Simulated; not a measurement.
Results of a calculation; reference values are marked as such.
Q: Species: No XXXVI. Configuration: [Kr] 4d10 4f14 5s2 5p5. Level of theory: scalar-relativistic Kohn-Sham, BLYP, spin-polarised, spherical densities, finite nucleus; open shells are filled with parallel spins first (spin-orbit coupling, left out, can overturn this in heavy ions); Fermi nuclear charge, rms radius 5.9 fm (estimated from 0.836 A^(1/3) + 0.57 fm) (a radial shooting solver on a logarithmic mesh with Libxc functionals). Some entries of the table are withheld. Estimate them.

orbital,occ.,eigenvalue (eV),r(max) (bohr),<r> (bohr)
1s up,1,-151089.9,0.006633,0.01161
1s down,1,-151089.4,0.006633,0.01161
2s up,1,-30352.91,0.04084,0.04869
2s down,1,-30352.67,0.04084,0.04869
2p up,3,-24396.84,0.03612,0.04690
2p down,3,-24396.49,0.03612,0.04690
3s up,1,-8725.650,0.1165,0.1259
3s down,1,-8725.366,0.1165,0.1259
3p up,3,-7107.971,0.1220,0.1326
3p down,3,-7107.669,0.1220,0.1326
3d up,5,-5927.493,0.1002,0.1213
3d down,5,-5927.200,0.1002,0.1213
4s up,1,-3126.576,0.2573,0.2683
4s down,1,-3126.106,0.2573,0.2683
4p up,3,-2594.695,0.2798,0.2927
4p down,3,-2594.200,0.2798,0.2927
4d up,5,-2141.278,0.2813,(1)
4d down,5,-2140.728,0.2813,(2)
4f up,7,-1693.940,0.2380,0.2860
4f down,7,-1693.389,0.2380,0.2859
5s up,1,-1472.710,0.5064,0.5123
5s down,1,-1470.274,0.5061,0.5120
5p up,3,-1277.406,0.5576,0.5618
5p down,2,-1274.728,0.5573,0.5617

A: 
(1) 4d up <r> (bohr): 0.3005
(2) 4d down <r> (bohr): 0.3004

Cost: the run behind this took 0.32 s (wall time) on one thread (processor not recorded).
